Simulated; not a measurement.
Reaction (hydrogenolysis of a B–Al bond): `CO[SiH2][BH][AlH2]` + H₂ → `B[SiH2]OC` + `[AlH3]`

Calculated with an electronic-structure code (gas phase, PBE0-D4/def2-TZVP geometries, no zero-point term in ΔE). CCSD(T)/CBS is the MP2 limit (def2-TZVPP, def2-QZVPP) plus CCSD(T) − MP2 in def2-TZVPP, frozen cores. This one scheme is used for every species. DFT in def2-TZVPP. Each species was taken in one conformer, which may not be the lowest.

`CO[SiH2][BH][AlH2]`:

Z-matrix (Å, degrees):
```
C
O 1 1.407
H 1 1.097 2 111.7
H 1 1.091 2 108.3 3 119.4
H 1 1.097 2 111.4 3 -121.4
Si 2 1.649 1 122.3 3 55.6
B 6 1.998 2 117.8 1 -57.0
H 6 1.487 2 104.7 1 177.3
H 6 1.503 2 110.3 1 61.2
Al 7 2.109 6 123.3 2 -166.9
H 7 1.203 6 118.4 2 16.0
H 10 1.592 7 121.3 6 -86.2
H 10 1.593 7 120.0 6 93.5
```

H₂:

Cartesian coordinates in Å:
```
H 0.227 0.292 0.050
H -0.227 -0.292 -0.050
```

`B[SiH2]OC`:

Z-matrix (Å, degrees):
```
Si
O 1 1.649
B 1 1.999 2 111.2
H 1 1.498 2 110.0 3 121.8
H 1 1.498 2 109.9 3 -121.9
C 2 1.407 1 122.1 3 179.9
H 3 1.195 1 123.5 2 0.3
H 3 1.197 1 118.8 2 -179.8
H 6 1.097 2 111.5 1 61.2
H 6 1.097 2 111.5 1 -60.2
H 6 1.091 2 108.4 1 -179.5
```

`[AlH3]`:

Z-matrix (Å, degrees):
```
Al
H 1 1.586
H 1 1.586 2 120.0
H 1 1.586 2 120.0 3 -179.9
```

```
        level  ΔE (kJ/mol)
      ωB97M-V        -34.7
HF/def2-TZVPP        -64.1
```

Question: What does CCSD(T)/CBS give? (Estimate.)

Answer: The calculation gave: -30.1 kJ/mol. The listed levels differ from it by -4.6, -34.0 kJ/mol.

Largest T1 diagnostic among the species: 0.013.

The D4 term adds +7.8 kJ/mol with B3LYP and +4.5 kJ/mol with PBE0; it sums over pairs of atoms, weighted by their polarisabilities, and B3LYP, whose exchange is more repulsive, gets the larger term. In def2-TZVPP, CCSD(T) changes the Hartree–Fock value by +31.8 kJ/mol (the triples alone add +5.5 kJ/mol) and MP2 changes it by +29.4 kJ/mol. From PBE to PBE0 (25 % exact exchange), in def2-TZVPP and without D4, ΔE moves by −8.2 kJ/mol.

B3LYP here is the variant with VWN-RPA as its local correlation; programs differ in this.

CCSD(T)/CBS has its own doubt, a few kJ/mol and more with outer-core shells, so smaller differences from it don't rank the levels.

Wall times of runs on species here (2 to 13 atoms): B97M-V/def2-TZVPP single point (3 runs), 0.15 to 11 s each on 2 threads; PBE0-D4/def2-TZVPP single point (4 runs), 0.05 to 3.7 s each on 2 to 4 threads; PBE0-D4/def2-TZVP vibrational analysis (3 runs), 0.15 s to 2.2 min each on 2 threads; wB97M-V/def2-TZVPP single point (4 runs), 0.15 to 15 s each on 2 to 4 threads; MP2/def2-QZVPP single point (2 runs), 22 to 29 s each on 2 to 4 threads; CCSD(T)/def2-TZVPP single point (4 runs), 0.1 s to 5.8 min each on 2 to 4 threads. They ran on Arm Neoverse V1 or Arm Neoverse V2 (where recorded). Some hosts were shared with other jobs. The program was a development build.
